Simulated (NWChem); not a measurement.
System: BNH₆; SMILES of its parts B.N

```xyz
8

B      0.0000     0.0000     0.9258
H      1.1609     0.2125     1.2515
H     -0.7645     0.8992     1.2515
H     -0.3965    -1.1116     1.2515
N      0.0000     0.0000    -0.7099
H      0.6142    -0.7264    -1.0797
H      0.3220     0.8951    -1.0797
H     -0.9362    -0.1687    -1.0797
```
Atoms are numbered in this order, from 1.

Program: NWChem. The geometry was optimised at PBE0/def2-SVP. Static field.

| level | isotropic polarisability (bohr³) | anisotropy (bohr³) |
|---|---|---|
| PBE/def2-SVPD | 33.3 | 2.1 |
| B3LYP/def2-SVPD | 32.4 | 1.6 |
| LDA (Slater exchange, VWN5)/def2-SVPD | 34.2 | 2.0 |
| Hartree-Fock/def2-SVPD | … | … |

Q: Some entries are withheld; supply them.

A: 
- Hartree-Fock/def2-SVPD, isotropic polarisability (bohr³): 29.8
- Hartree-Fock/def2-SVPD, anisotropy (bohr³): 0.7
